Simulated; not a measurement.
Wavefunction ladder for `C#CBP`

```tsv
atom	x (Å)	y (Å)	z (Å)
C1	1.015	-0.607	1.934
C2	0.593	0.000	0.977
B3	0.069	0.734	-0.225
P4	-1.392	0.075	-1.200
H5	1.392	-1.134	2.779
H6	0.485	1.820	-0.497
H7	-1.133	-1.312	-1.249
H8	-1.029	0.425	-2.519
```

Charge 0, multiplicity 1. The geometry is a stationary point of PBE0-D4/def2-TZVP. It is one conformer, not always the lowest. Frozen core, restricted reference. CBS rows extrapolate triple and quadruple zeta; past MP2 they add the triple-zeta difference.

```csv
basis,HF (Eh),MP2 corr.,CCSD corr.,(T),CCSD(T) total
def2-SVP,-443.23668,-0.44950,-0.49315,-0.02013,-443.74996
def2-TZVPP,-443.47008,-0.55098,-0.58941,-0.02995,-444.08944
def2-QZVPP,-443.48412,-0.58828,–,–,–
CBS(def2),-443.48606,-0.61591,-0.65434,as TZ,-444.17035
```

Wall-clock times of runs on this molecule (8 atoms): PBE0-D4/def2-SVP single point, 0.85 s; PBE0-D4/def2-TZVP vibrational analysis, 94 s. They ran on 2 threads of Arm Neoverse V1. The hosts were shared, so the times are rough. The program was a development build.
